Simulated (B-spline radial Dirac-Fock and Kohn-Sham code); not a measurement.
Calculated with an atomic code on a B-spline grid, using Dirac-Fock energy differences between relaxed states, corrected for Breit and QED terms. Free neutral atoms.

Q: Order these X-ray lines by photon energy, lowest first.
A. Md Mγ
B. Hg Lα2
C. Tm Lγ2
D. Ba Lγ2
E. Hg Lη
F. Gd Lγ2

A: A (4522.9 eV), D (5790.3 eV), F (8069.7 eV), C (9736.2 eV), B (9896.8 eV), E (10639.2 eV).
